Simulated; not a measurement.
Reactions of `CNB(Cl)Cl`.

Gas-phase electronic energies from the program, PBE0-D4/def2-TZVP geometries. CCSD(T)/CBS adds triple-zeta CCSD(T) − MP2 to the extrapolated MP2 energy (def2 sets, frozen cores). This one scheme is used for every species. Open shells (•) are unrestricted, without spin–orbit coupling. Each species was taken in one conformer, which may not be the lowest.

(1) Order these by ΔE at CCSD(T)/CBS, lowest first. (Best estimate.)
A. `CNB(Cl)Cl` + `OCC(F)(F)F` → `FC(F)(F)COB(Cl)Cl` + CH₃NH₂
B. `CNB(Cl)Cl` → `ClBCl` + `C=N`
C. `CNB(Cl)Cl` + CH₄ → `CNB(C)Cl` + HCl
D. `CNB(Cl)Cl` + `N=C=O` → `O=C=NB(Cl)Cl` + CH₃NH₂
E. `CNB(Cl)Cl` + CH₃SH → `CSB(Cl)Cl` + CH₃NH₂
F. `CNB(Cl)Cl` → `[CH2]` (triplet) + `NB(Cl)Cl`
G. `CNB(Cl)Cl` → `Cl[B]Cl`• + `C[NH]`•
H. `CNB(Cl)Cl` + silanol → `[SiH3]OB(Cl)Cl` + CH₃NH₂

Largest T1 diagnostic: 0.018, for `N=C=O`.

Answers

(1) H (+3.6 kJ/mol), A (+14.3 kJ/mol), D (+42.4 kJ/mol), E (+56.0 kJ/mol), C (+75.8 kJ/mol), B (+256.8 kJ/mol), F (+405.6 kJ/mol), G (+571.0 kJ/mol).

Wall-clock times of runs on species here: PBE0-D4/def2-TZVP vibrational analysis (19 runs), 1.5 s to 2.7 min each. They ran on 2 to 4 threads of various AMD EPYC, Arm Neoverse and Intel Xeon processors (where recorded), plus one NVIDIA H100 GPU for one of the runs. Some shared hosts and GPUs; development build.
